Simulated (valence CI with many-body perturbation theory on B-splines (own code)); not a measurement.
# E1 transitions of Hs²⁶⁺

Computed by configuration interaction combined with many-body perturbation theory (CI+MBPT): four valence electrons over a frozen Dirac-Fock core [Xe] 4f14 5d10, radial functions for each j: 8 s, 8 p, 9 d, 9 f, 6 g, 3 h, 2 i, with the one-electron correlation potential Σ1 (screened to all orders), the two-electron term Σ2, the three-electron term Σ3, Breit, model QED; selected single and double excitations, second order for the rest, scaled by the run's own slope (own B-spline code, finite nucleus).

The last digits are not significant, and no measured levels were compared; by estimate large intervals hold to a few tenths of a per cent, small ones and those within an open d or f shell to about a per cent. Core correlation moves these levels by up to 13000 cm⁻¹, and in measured spectra 5 to 20 % of such shifts remained as error; rates that hang on mixing are uncertain with them. The start configuration was taken from a lighter ion of the sequence.

Lines 51 to 100 of 197 in falling wavelength, among levels below 15.488 eV, chosen from the strongest by gf and those to the six lowest levels. Wavelengths and rates use the calculated energies. Electric multipoles are in the length gauge, E1 and E2 with the static RPA response of the core. Weak lines are less certain than strong ones. Lines between different terms over intervals too small for the method are left out, as are lines whose strength nearly cancels. Where a level lies close to another of its J and parity, the split of strength between their lines is uncertain. The highest levels of a list are the least certain.

Levels are named by their leading jj configuration (3d3/2^4 stands for four electrons in 3d with j = 3/2), which in mixed levels can hold well under half, so a name can repeat and another be missing. Letters in brackets count levels of one name in rising energy.

```csv
λ vac (nm),Upper,Lower,A (s⁻¹),S (a.u.)
465.7,(5f7/2^2 6s^2) J=4,(5f5/2^2 5f7/2 6s) J=5 [d],1.27e+02,5.70e-05
460.0,(5f5/2 5f7/2 6s^2) J=1,(5f5/2^2 5f7/2 6s) J=1 [a],1.27e+03,1.83e-04
453.6,(5f5/2^3 6s) J=3,(5f5/2^2 6s^2) J=2,3.66e+02,1.18e-04
443.7,(5f5/2^2 5f7/2 6s) J=4 [d],(5f5/2^3 5f7/2) J=4 [a],1.31e+02,5.07e-05
436.4,(5f5/2 5f7/2 6s^2) J=2,(5f5/2^2 5f7/2 6s) J=2 [a],2.15e+03,4.42e-04
435.9,(5f5/2^4) J=2,(5f5/2^3 6s) J=2 [a],2.92e+03,5.96e-04
428.7,(5f5/2 5f7/2^2 6s) J=8,(5f5/2^3 5f7/2) J=8,1.10e+03,7.29e-04
425.9,(5f5/2 5f7/2^2 6s) J=6 [a],(5f5/2^3 5f7/2) J=6,1.04e+02,5.17e-05
416.8,(5f5/2^3 5f7/2) J=4 [b],(5f5/2^2 5f7/2 6s) J=5 [c],3.09e+03,9.94e-04
413.7,(5f5/2^4) J=4,(5f5/2^3 6s) J=5,2.25e+01,7.06e-06
409.4,(5f5/2^2 5f7/2 6s) J=2 [b],(5f5/2^4) J=2,6.15e+02,1.04e-04
399.3,(5f5/2^3 5f7/2) J=2 [b],(5f5/2^2 5f7/2 6s) J=1 [a],5.73e+02,9.00e-05
380.2,(5f7/2^2 6s^2) J=4,(5f5/2^2 5f7/2 6s) J=3 [d],7.22e+02,1.76e-04
376.8,(5f5/2 5f7/2^2 6s) J=8,(5f5/2^3 5f7/2) J=7,7.98e+02,3.58e-04
375.4,(5f5/2^2 5f7/2 6s) J=3 [b],(5f5/2^4) J=2,6.08e+02,1.11e-04
371.7,(5f5/2^3 5f7/2) J=5 [b],(5f5/2^2 5f7/2 6s) J=4 [c],3.97e+02,1.11e-04
363.2,(5f5/2^2 5f7/2 6s) J=3 [d],(5f5/2 5f7/2 6s^2) J=3,6.72e+02,1.11e-04
362.1,(5f5/2^3 5f7/2) J=3 [a],(5f5/2^2 5f7/2 6s) J=2 [a],7.20e+02,1.18e-04
360.8,(5f5/2^4) J=2,(5f5/2^3 6s) J=1,4.29e+03,4.97e-04
354.4,(5f5/2^3 5f7/2) J=2 [a],(5f5/2^2 5f7/2 6s) J=2 [a],5.11e+02,5.61e-05
349.2,(5f5/2^2 5f7/2^2) J=6,(5f5/2^2 5f7/2 6s) J=6 [c],2.48e+02,6.77e-05
347.6,(5f5/2 5f7/2 6s^2) J=3,(5f5/2^3 6s) J=2 [b],2.53e+02,3.67e-05
338.1,(5f5/2^3 5f7/2) J=3 [b],(5f5/2^2 5f7/2 6s) J=3 [a],1.86e+03,2.49e-04
329.5,(5f5/2^3 5f7/2) J=3 [a],(5f5/2^2 5f7/2 6s) J=4 [a],5.95e+02,7.36e-05
329.3,(5f5/2^3 5f7/2) J=4 [b],(5f5/2^2 5f7/2 6s) J=3 [c],6.16e+03,9.76e-04
329.1,(5f5/2^2 5f7/2 6s) J=1 [b],(5f5/2^2 6s^2) J=0,1.05e+03,5.56e-05
327.8,(5f5/2^3 5f7/2) J=3 [b],(5f5/2^2 5f7/2 6s) J=2 [a],1.29e+03,1.57e-04
327.1,(5f5/2^3 5f7/2) J=5 [b],(5f5/2^2 5f7/2 6s) J=4 [b],2.23e+02,4.23e-05
321.2,(5f5/2^2 5f7/2^2) J=6,(5f5/2^2 5f7/2 6s) J=7 [b],6.27e+02,1.33e-04
317.2,(5f5/2^2 5f7/2 6s) J=3 [a],(5f5/2^4) J=4,9.38e+02,1.03e-04
313.6,(5f5/2^2 5f7/2 6s) J=6 [c],(5f5/2 5f7/2 6s^2) J=5,4.52e+03,8.94e-04
313.1,(5f5/2^2 5f7/2 6s) J=5 [c],(5f5/2 5f7/2 6s^2) J=5,3.97e+03,6.61e-04
309.6,(5f5/2^2 5f7/2 6s) J=5 [d],(5f5/2 5f7/2 6s^2) J=4,2.40e+02,3.86e-05
307.5,(5f5/2 5f7/2^2 6s) J=5,(5f5/2^3 5f7/2) J=4 [a],7.34e+02,1.16e-04
307.3,(5f5/2^3 5f7/2) J=4 [a],(5f5/2^2 5f7/2 6s) J=5 [a],5.25e+02,6.76e-05
305.6,(5f5/2 5f7/2 6s^2) J=1,(5f5/2^2 5f7/2 6s) J=2 [a],5.62e+03,2.37e-04
304.3,(5f5/2^2 5f7/2 6s) J=2 [d],(5f5/2 5f7/2 6s^2) J=3,2.33e+03,1.62e-04
301.2,(5f5/2^2 5f7/2 6s) J=5 [b],(5f5/2^4) J=4,6.22e+02,9.22e-05
297.1,(5f5/2 5f7/2 6s^2) J=6,(5f5/2^2 5f7/2 6s) J=5 [a],9.11e+02,1.53e-04
287.3,(5f5/2 5f7/2^2 6s) J=6 [b],(5f5/2^3 5f7/2) J=6,1.63e+03,2.48e-04
284.9,(5f5/2^3 5f7/2) J=2 [b],(5f5/2^2 5f7/2 6s) J=3 [a],6.83e+02,3.90e-05
283.4,(5f5/2^2 6s^2) J=0,(5f5/2^3 6s) J=1,1.31e+03,1.47e-05
281.7,(5f5/2^4) J=4,(5f5/2^3 6s) J=4,3.31e+02,3.29e-05
279.4,(5f5/2^3 5f7/2) J=4 [b],(5f5/2^2 5f7/2 6s) J=4 [c],3.69e+02,3.58e-05
277.1,(5f5/2^3 6s) J=3,(5f5/2^2 6s^2) J=4,2.21e-01,1.63e-08
275.4,(5f5/2^3 5f7/2) J=4 [b],(5f5/2^2 5f7/2 6s) J=3 [b],3.52e+02,3.26e-05
270.4,(5f5/2 5f7/2 6s^2) J=6,(5f5/2^2 5f7/2 6s) J=6 [a],5.73e+02,7.27e-05
264.5,(5f5/2^2 5f7/2 6s) J=4 [d],(5f5/2 5f7/2 6s^2) J=4,4.89e+02,4.02e-05
263.5,(5f5/2^2 5f7/2 6s) J=1 [b],(5f5/2^4) J=2,4.10e+03,1.11e-04
260.5,(5f5/2 5f7/2 6s^2) J=3,(5f5/2^3 6s) J=2 [a],1.72e+03,1.05e-04
```

Cost: the calculation behind this took 6.8 min on one thread of Intel Xeon at 2.3 GHz. The host was shared, so the time is rough.
